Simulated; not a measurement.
Calculated with an electronic-structure code (gas phase, PBE0-D4/def2-TZVP geometries, no zero-point term in ΔE). CCSD(T)/CBS is the MP2 limit (def2-TZVPP, def2-QZVPP) plus CCSD(T) − MP2 in def2-TZVPP, frozen cores. DFT in def2-TZVPP. B3LYP here is the variant with VWN-RPA as its local correlation; programs differ in this. Scalar relativity is left out up to krypton. One conformer a species, not always the lowest.

Consider the formal exchange of groups at a Zn–C bond: `[CH3][Zn][CH2]F` + `CC(F)OC=N` → `[CH3][Zn][O]C=N` + `CC(F)CF`.

`[CH3][Zn][CH2]F`:

```xyz
9

C     1.365   -0.291    1.389
Zn    0.061    0.005   -0.015
C    -1.289    0.300   -1.421
F    -2.573    0.147   -0.871
H     0.870   -0.501    2.341
H     2.000    0.588    1.527
H     2.011   -1.140    1.152
H    -1.205   -0.411   -2.249
H    -1.241    1.305   -1.854
```

`CC(F)OC=N`:

Z-matrix (Å, degrees):
```
C
C 1 1.499
H 1 1.091 2 109.9
H 1 1.091 2 110.0 3 120.2
H 1 1.090 2 109.5 3 -120.0
F 2 1.373 1 109.6 3 61.3
O 2 1.404 1 108.3 3 -56.4
H 2 1.092 1 114.2 3 -178.8
C 7 1.346 2 117.4 1 -158.3
N 9 1.255 7 123.8 2 2.2
H 9 1.092 7 108.9 2 -178.3
H 10 1.014 9 110.7 7 179.0
```

`[CH3][Zn][O]C=N`:

```xyz
10

C     1.842    0.075   -1.396
Zn    0.076    0.029   -0.652
O    -1.643   -0.011   -0.086
C    -2.030   -0.068    1.178
N    -1.353   -0.105    2.248
H     2.126    1.100   -1.637
H     2.562   -0.327   -0.681
H     1.887   -0.523   -2.308
H    -3.121   -0.084    1.268
H    -0.346   -0.086    2.067
```

`CC(F)CF`:

Cartesian coordinates in Å:
```
C -0.830 0.716 0.699
C -0.375 -0.344 -0.272
F -0.893 -0.058 -1.528
C 1.124 -0.413 -0.377
F 1.513 -1.503 -1.123
H -1.917 0.794 0.679
H -0.411 1.690 0.436
H -0.522 0.466 1.717
H -0.760 -1.330 0.009
H 1.563 -0.508 0.622
H 1.508 0.490 -0.861
```

| level | ΔE (kJ/mol) | difference from CCSD(T)/CBS |
| --- | --- | --- |
| PBE-D4 | -101.4 | 12.6 |
| r2SCAN-D4 | -109.1 | 4.9 |
| B3LYP-D4 | -107.1 | 6.9 |
| ωB97M-V | -103.7 | 10.3 |
| B2PLYP | -111.5 | 2.5 |
| PBE | -101.3 | 12.7 |
| r2SCAN | -109.2 | 4.8 |
| PBE0 | -105.6 | 8.4 |
| B3LYP | -106.7 | 7.3 |
| MP2/def2-TZVPP | -114.6 | -0.6 |
| CCSD/def2-TZVPP | -113.5 | 0.5 |
| CCSD(T)/def2-TZVPP | -112.1 | 1.9 |
| HF/def2-QZVPP | -124.6 | -10.6 |
| MP2/def2-QZVPP | -116.6 | -2.6 |
| SCS-MP2/def2-QZVPP | -117.0 | -3.0 |
| CCSD/CBS(def2) | -115.5 | -1.5 |
| CCSD(T)/CBS | -114.0 | 0 |

Largest T1 diagnostic among the species: 0.016.

From PBE to PBE0 (25 % exact exchange), in def2-TZVPP and without D4, ΔE moves by −4.3 kJ/mol. In def2-TZVPP, CCSD(T) changes the Hartree–Fock value by +10.0 kJ/mol (the triples alone add +1.4 kJ/mol) and MP2 changes it by +7.5 kJ/mol.

CCSD(T)/CBS has its own doubt, a few kJ/mol, so smaller differences from it don't rank the levels.

Wall times of runs on species here (9 to 12 atoms): PBE-D4/def2-TZVPP single point (4 runs), 1.6 to 3 s each; B3LYP-D4/def2-TZVPP single point (4 runs), 2.6 to 9 s each; B97M-V/def2-TZVPP single point (2 runs), 5.5 to 12 s each; wB97M-V/def2-TZVPP single point (4 runs), 6.5 to 14 s each; MP2/def2-QZVPP single point (2 runs), 15 to 37 s each; CCSD(T)/def2-TZVPP single point (2 runs), 1.8 to 5.1 min each. They ran on 4 threads of various Arm Neoverse and Intel Xeon processors (where recorded). Some hosts were shared, and the program was a development build.
